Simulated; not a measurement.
Results of a calculation; reference values are marked as such.
Fr, configuration [Rn] 7s1.

Level of theory: scalar-relativistic Kohn-Sham, BLYP, spin-unpolarised, spherical densities, finite nucleus; Fermi nuclear charge, rms radius 5.6951 fm (a radial shooting solver on a logarithmic mesh with Libxc functionals).

Energy parts (hartree):
| part | energy |
|---|---|
| total | -24249.5565 |
| kinetic | 27894.5973 |
| electron-nucleus | -60889.7164 |
| Hartree | 9174.4264 |
| exchange-correlation | -428.8638 |

Orbitals (lengths in bohr, moments of r in powers of bohr; r(max) is where P^2 peaks):
orbital,occ.,eigenvalue (hartree),<r>,r(max),<r^2>
1s,2,-3723.347,0.01480,0.008955,0.0003056
2s,2,-681.2225,0.06222,0.05253,0.004600
2p,6,-576.1528,0.05718,0.04426,0.004005
3s,2,-168.0307,0.1605,0.1483,0.02949
3p,6,-138.4034,0.1635,0.1497,0.03102
3d,10,-110.3944,0.1484,0.1221,0.02575
4s,2,-40.63253,0.3503,0.3316,0.1384
4p,6,-30.93068,0.3751,0.3519,0.1598
4d,10,-20.39743,0.3914,0.3561,0.1765
4f,14,-8.96250,0.3972,0.3141,0.1864
5s,2,-8.13212,0.7498,0.7038,0.6287
5p,6,-5.26430,0.8475,0.7824,0.8070
5d,10,-2.10694,1.035,0.9073,1.222
6s,2,-1.03689,1.761,1.578,3.481
6p,6,-0.44004,2.266,1.935,5.840
7s,1,-0.07767,5.475,4.544,34.26

The highest occupied level is 7s at -2.113 eV. The electron density at the nucleus is 4.461e+06 e/bohr^3 (large components only). For comparison, the ionisation energy in NIST's Atomic Spectra Database is 4.073 eV (measured). In exact Kohn-Sham theory the highest level is minus the ionisation energy, but local and semilocal functionals leave it too shallow, through self-interaction and a potential that decays too fast; potentials with the right tail come closer. Summed over all electrons, <r^2> = 100.7 bohr^2, which gives a Langevin (diamagnetic) susceptibility term of -79.8 x 10^-6 cm^3/mol.

Beside tabulated values, note that spin-unpolarised runs miss the spin-polarisation part of the exchange energy of open shells, and scalar-relativistic runs lack spin-orbit coupling.

The calculation behind this took 0.21 s on one thread (processor not recorded).
